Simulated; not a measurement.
Results of a calculation; reference values are marked as such.
Valence configurations of the einsteinium ion Es2+ (all share [Rn]). Code: a radial shooting solver on a logarithmic mesh with Libxc functionals. Model: Dirac Kohn-Sham, PBE, spin-unpolarised, spherical densities, point nucleus; open shells fill j = l - 1/2 first. Energies are relative to 5f11; eigenvalues in eV.

| valence | E (eV) | e(5f5/2) | e(5f7/2) | e(6d3/2) | e(7p1/2) | e(7s1/2) |
|---|---|---|---|---|---|---|
| 5f11 | 0.000 | -19.679 | -17.893 | - | - | - |
| 5f10.5 6d0.5 | 2.492 | -21.728 | -19.894 | -14.268 | - | - |
| 5f10.5 7p0.5 | 3.840 | -23.111 | -21.272 | - | -12.371 | - |
| 5f10 7s1 | 4.300 | -25.631 | -23.742 | - | - | -17.334 |
| 5f10 6d1 | 5.639 | -23.827 | -21.945 | -14.974 | - | - |
| 5f10 6d0.5 7p0.5 | 7.192 | -25.235 | -23.348 | -15.961 | -12.667 | - |
| 5f10 7p1 | 8.932 | -26.670 | -24.778 | - | -13.290 | - |
| 5f9 6d2 | 14.018 | -28.146 | -26.168 | -16.349 | - | - |
| 5f9 7p2 | 23.153 | -34.066 | -32.067 | - | -15.030 | - |
| 5f8 6d2 7p1 | 30.386 | -35.603 | -33.520 | -19.777 | -14.284 | - |

NIST lists [Rn] 5f11 as the ground configuration; this level of theory agrees among the configurations tried. The energies are those of spherical spin-averaged densities, not of single terms.

Run times: 10 timed runs behind this needed 0.17 to 0.19 s of wall time each (median 0.17 s), on one thread (processor not recorded).
